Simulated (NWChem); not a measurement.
```json
[
 {"": "A", "SMILES": "[Ti]([OH])([F])([OH])[F]", "formula": "TiH2O2F2", "geometry optimised at": "PBE-D3(BJ)/def2-SVP"},
 {"": "B", "SMILES": "[CH3][AlH2]", "formula": "CH5Al", "geometry optimised at": "PBE0/def2-SVP"},
 {"": "C", "SMILES": "C1CC(=C1F)F", "formula": "C4H4F2", "geometry optimised at": "PBE0/def2-SVP"},
 {"": "D", "SMILES": "[Br][TiH3]", "formula": "TiH3Br", "geometry optimised at": "PBE0/def2-SVP"}
]
```

Rank by dipole moment, lowest first, as NWChem gives it at PBE/def2-SVP. Flexible species stand in one conformer each, which need not be the lowest.

D (0.07 D), B (0.84 D), C (1.76 D), A (3.21 D)
